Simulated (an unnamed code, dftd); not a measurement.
System: BNH$_{2}$F, charge 0, doublet. BNH2F (SMILES B(F)[NH], doublet).
B3LYP-D3(BJ)/def2-TZVP minimum from the unnamed code:
```xyz
5

B     -0.3380     0.0907    -0.2603
F      0.1698     1.0668     0.4915
H     -1.2966     0.3183    -0.9451
N      0.1203    -1.2294    -0.1846
H      0.6159    -1.7671    -0.8846
```
Charge 0, spin multiplicity 2.

Property: enthalpy of formation at 298 K (by atomisation, with harmonic B3LYP-D3(BJ) thermal terms and the atoms' measured values of the G2/97 table; no spin-orbit terms), in kcal/mol. UHF or UKS for unpaired electrons; spin-orbit terms are left out. Correlated methods leave the cores frozen. Rows without X2C or -DK are non-relativistic. CBS(X,Y): correlation extrapolated as X^-3, Hartree-Fock from the larger set. A bracket is a step between two methods taken in the basis named. The functionals are non-relativistic, so their misses hold any scalar relativity. Double hybrids freeze cores in their MP2 part. '+ core + X2C': CCSD(T) terms for core correlation (cc-pwCVTZ) and scalar relativity (cc-pVTZ-DK). For partners of very few electrons the exact lower level stands in for a higher one.

```tsv
level	program	enthalpy of formation at 298 K (kcal/mol)	difference against the last row
r2SCAN-D3(BJ)/def2-TZVPD	unnamed code + dftd3	-53.2	-5.9
PBE0-D3(BJ)/def2-TZVPD	unnamed code + dftd3	-50.7	-3.4
B2GP-PLYP-D4/def2-TZVPD	unnamed code + dftd4	-44.7	2.6
MP2/cc-pVQZ	unnamed code	-50.7	-3.4
CCSDT(Q)/cc-pVDZ	unnamed code	-4.7	42.6
CCSD(T)/CBS(cc-pVTZ,cc-pVQZ) + [CCSDT(Q) - CCSD(T)]/cc-pVDZ + core + X2C	unnamed code	-47.3	0.0
```
